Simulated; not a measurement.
C₂H₇B₂N. The species carries charge 0 and has multiplicity 1. The bonds changed during the relaxation, so this is another structure than the one it started from.

Cartesian coordinates in Å:
```
B -0.348 -1.277 0.400
C 0.525 -0.094 0.208
N 1.164 0.632 1.176
B -1.114 -0.115 -0.544
C 0.230 0.515 -1.114
H -0.941 -1.444 -0.761
H -0.570 -2.125 1.197
H 1.002 0.390 2.138
H 1.312 1.612 1.005
H -2.245 0.255 -0.568
H 0.681 0.049 -1.984
H 0.305 1.603 -1.154
```

(1) Give the diagnostics of a CCSD(T)/def2-TZVPP run (frozen core). (An estimate is asked.)

## Answers

(1) The calculation gave: T1 = 0.0114, largest single amplitude 0.011, largest double 0.030, (T) share of the correlation energy 4.4 %, 9 CCSD cycles. The RHF solution is stable towards an unrestricted one. T1 lies under the customary mark of 0.02 for closed shells.
